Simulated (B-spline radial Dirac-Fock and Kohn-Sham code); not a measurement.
# Radiative decay of the M5 hole in Sg⁺

System: seaborgium as Sg⁺ in the configuration 1s2 2s2 2p6 3s2 3p6 3d10 4s2 4p6 4d10 4f14 5s2 5p6 5d10 5f14 6s2 6p6 6d3 7s2 (predicted ground configuration).

The run's input, task.json:

```json
{"items": [{
  "Z": 106,
  "q": 1,
  "cfg": [[1, 0, 2], [2, 0, 2], [2, 1, 6], [3, 0, 2], [3, 1, 6], [3, 2, 10], [4, 0, 2], [4, 1, 6], [4, 2, 10], [4, 3, 14], [5, 0, 2], [5, 1, 6], [5, 2, 10], [5, 3, 14], [6, 0, 2], [6, 1, 6], [6, 2, 3], [7, 0, 2]],
  "A": 269,
  "rrms": 5.9666,
  "do": ["binding", "quiet", "decay"],
  "holes": ["K", "L1", "L2", "L3", "M1", "M2", "M3", "M4", "M5", "N1", "N2", "N3", "N4", "N5", "N6", "N7"]
}]}
```

Launch: `python xray_run.py task.json out`

These are calculated numbers from a B-spline atomic structure program; the model is independent-particle radiative and Coulomb Auger rates from relativistic LDA hole-state orbitals, with Dirac-Fock energies.

```csv
line,multipole,energy (eV),rate (s⁻¹),share (%)
M5-N3,E1,3605.2,1.54e+13,2.40
M5-N6,E1,4506.3,2.65e+13,4.14
M5-N7,E1,4531.6,5.20e+14,81.1
M5-O3,E1,4932.0,3.94e+12,0.615
M5-P3,E1,5259.8,6.60e+11,0.103
M5-O6,E1,5263.4,3.62e+12,0.565
M5-O7,E1,5267.0,7.09e+13,11.1
```

The listed lines hold 100.0 % of the radiative rate. The radiative width is 0.422 eV in the length form and 0.423 eV in the velocity form; the two differ because the transition energies are not eigenvalue differences of the potential that gave the orbitals.
